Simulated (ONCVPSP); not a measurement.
# Building the ONCV potential for Ag (PBE, scalar-relativistic).

```
Element                 : silver (Ag)
Generator               : ONCVPSP 4.0.1
Type                    : optimised norm-conserving Vanderbilt (ONCV)
Functional              : PBE
Relativity              : scalar-relativistic
Frozen core             : [Ar] 3d10
Valence charge          : 19
Reference configuration : 4s2 4p6 4d9 5s2
Partial waves           : 4s+5s: rc 1.35 bohr, ncon 4, nbas 8, qcut 8.1 1/bohr, 2 projectors; 4p: rc 1.55 bohr, ncon 4, nbas 9, qcut 8.8 1/bohr, 1 projector; 4d: rc 1.75 bohr, ncon 3, nbas 7, qcut 8.4 1/bohr, 1 projector
Local potential         : polynomial inside 1.25 bohr (lpopt 5, dvloc0 -1 Ha)
Core correction         : none
```

All-electron outer shells of the reference configuration (PBE, scalar-relativistic, ld1.x):

```csv
shell,level (eV),outermost node (bohr),outermost maximum (bohr)
3d,-362.96,–,0.27
4s,-99.20,0.44,0.82
4p,-62.55,0.44,0.87
4d,-10.71,0.43,1.03
5s,-5.55,1.10,2.40
```

What the tests gave:

- Cutoffs needed: 27 Ha and 32 Ha (the cutoffs (Ha) at which the residual kinetic energy of the hardest occupied pseudo-wave falls to 1 and 0.1 mHa per electron)
- Ghost test: no bound ghost flagged; GHOST(+) flagged for s at 336.3 eV
- Largest excitation error: -4.2 meV (all-electron minus pseudo) for 4s2 4p6 4d9 5s0, out of 4 test configurations

Generation and tests took about 2.2 s on one core of a shared server CPU.
